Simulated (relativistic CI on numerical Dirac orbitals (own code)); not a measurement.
# Inner-shell lines of Dy³³⁺

These numbers are calculated, not measured: Dirac-Coulomb-Breit CI, KLI orbitals optimised for each configuration, QED by a radiative potential, unscaled Slater integrals (own radial code, finite nucleus).

Configuration list (outside the closed core 1s2 2p6 3s2 3p6 3d10): 2s2.4s2.4p3, 2s.4s2.4p4, 2s.4s2.4p3.5p, 2s2.4s.4p4, 2s.4s.4p5, 2s.4s.4p4.5p. Levels of other configurations are missing.

The table holds the strongest lines. The upper levels have an inner-shell vacancy. Auger decay, open to those above the ionisation limit, is not computed, and radiative decays to configurations outside the model are missing too. Absolute energies can be off by a few tenths of a per cent, so close lines can change order. LS names give the leading component, which can be well under half, for lower levels too. Brackets number the levels in order of energy.

```csv
λ (Å),Upper,Lower,A (s⁻¹),gA (s⁻¹)
1.38716,2s.4s2.4p4 4P_3/2 [17],2s2.4s2.4p3 2P°_3/2 [5],2.52e+13,1.01e+14
1.38696,2s.4s2.4p4 2P_1/2 [18],2s2.4s2.4p3 2P°_3/2 [5],5.95e+13,1.19e+14
1.38685,2s.4s2.4p4 4P_5/2 [14],2s2.4s2.4p3 2D°_5/2 [3],3.19e+13,1.91e+14
1.3866,2s.4s2.4p4 2P_3/2 [15],2s2.4s2.4p3 2D°_5/2 [3],7.00e+13,2.80e+14
1.38648,2s.4s2.4p4 2S_1/2 [16],2s2.4s2.4p3 2P°_1/2 [4],7.82e+13,1.56e+14
1.38646,2s.4s2.4p4 2D_5/2 [19],2s2.4s2.4p3 2P°_3/2 [5],5.17e+13,3.10e+14
1.38633,2s.4s2.4p4 2D_3/2 [20],2s2.4s2.4p3 2P°_3/2 [5],2.65e+13,1.06e+14
1.38606,2s.4s2.4p4 4P_5/2 [14],2s2.4s2.4p3 4S°_3/2 [2],3.95e+13,2.37e+14
1.37911,2s.4s2.4p4 2D_3/2 [20],2s2.4s2.4p3 2P°_1/2 [4],4.03e+13,1.61e+14
1.37899,2s.4s2.4p4 4P_5/2 [14],2s2.4s2.4p3 2P°_3/2 [1],2.55e+13,1.53e+14
1.37875,2s.4s2.4p4 2P_3/2 [15],2s2.4s2.4p3 2P°_3/2 [1],1.18e+14,4.71e+14
1.37828,2s.4s2.4p4 2D_5/2 [19],2s2.4s2.4p3 2D°_5/2 [3],6.42e+13,3.85e+14
1.37819,2s.4s2.4p4 4P_3/2 [17],2s2.4s2.4p3 4S°_3/2 [2],5.14e+13,2.06e+14
1.37815,2s.4s2.4p4 2D_3/2 [20],2s2.4s2.4p3 2D°_5/2 [3],7.76e+13,3.10e+14
1.37802,2s.4s2.4p4 2S_1/2 [21],2s2.4s2.4p3 2P°_3/2 [5],1.28e+14,2.56e+14
1.37799,2s.4s2.4p4 2P_1/2 [18],2s2.4s2.4p3 4S°_3/2 [2],9.72e+13,1.94e+14
1.37784,2s.4s.4p5 4P°_5/2 [22],2s2.4s.4p4 4P_5/2 [6],7.08e+13,4.25e+14
1.37767,2s.4s2.4p4 2S_1/2 [16],2s2.4s2.4p3 2P°_3/2 [1],6.28e+13,1.26e+14
1.37718,2s.4s.4p5 2P°_3/2 [23],2s2.4s.4p4 4P_5/2 [6],7.03e+13,2.81e+14
1.299,2s.4s.4p4.5p 4D°_7/2 [75],2s2.4s.4p4 4P_5/2 [6],1.85e+13,1.48e+14
1.29881,2s.4s2.4p3.5p 4P_5/2 [30],2s2.4s2.4p3 2P°_3/2 [1],1.95e+13,1.17e+14
1.29857,2s.4s2.4p3.5p 2F_7/2 [44],2s2.4s2.4p3 2D°_5/2 [3],2.02e+13,1.62e+14
1.29843,2s.4s2.4p3.5p 4P_5/2 [42],2s2.4s2.4p3 4S°_3/2 [2],1.65e+13,9.88e+13
1.29789,2s.4s2.4p3.5p 2D_5/2 [71],2s2.4s2.4p3 2P°_3/2 [5],2.15e+13,1.29e+14
1.29604,2s.4s.4p4.5p 4D°_7/2 [93],2s2.4s.4p4 4P_5/2 [6],1.25e+13,1.00e+14
1.29554,2s.4s2.4p3.5p 2D_5/2 [36],2s2.4s2.4p3 2P°_3/2 [1],3.42e+13,2.05e+14
1.2955,2s.4s.4p4.5p 4P°_5/2 [95],2s2.4s.4p4 4P_5/2 [6],3.08e+13,1.85e+14
1.29539,2s.4s.4p4.5p 4D°_7/2 [96],2s2.4s.4p4 4P_5/2 [6],2.36e+13,1.89e+14
1.29534,2s.4s2.4p3.5p 2D_5/2 [60],2s2.4s2.4p3 2D°_5/2 [3],2.50e+13,1.50e+14
1.29532,2s.4s2.4p3.5p 4P_3/2 [53],2s2.4s2.4p3 4S°_3/2 [2],2.60e+13,1.04e+14
1.29531,2s.4s2.4p3.5p 4P_5/2 [54],2s2.4s2.4p3 4S°_3/2 [2],2.45e+13,1.47e+14
1.29529,2s.4s2.4p3.5p 2F_7/2 [61],2s2.4s2.4p3 2D°_5/2 [3],2.75e+13,2.20e+14
1.29515,2s.4s2.4p3.5p 2D_3/2 [69],2s2.4s2.4p3 2P°_1/2 [4],3.38e+13,1.35e+14
1.29512,2s.4s2.4p3.5p 2D_5/2 [81],2s2.4s2.4p3 2P°_3/2 [5],3.30e+13,1.98e+14
1.29475,2s.4s2.4p3.5p 2P_3/2 [83],2s2.4s2.4p3 2P°_3/2 [5],2.50e+13,1.00e+14
```

The run behind this needed 0.42 s of wall time on one thread (processor not recorded).
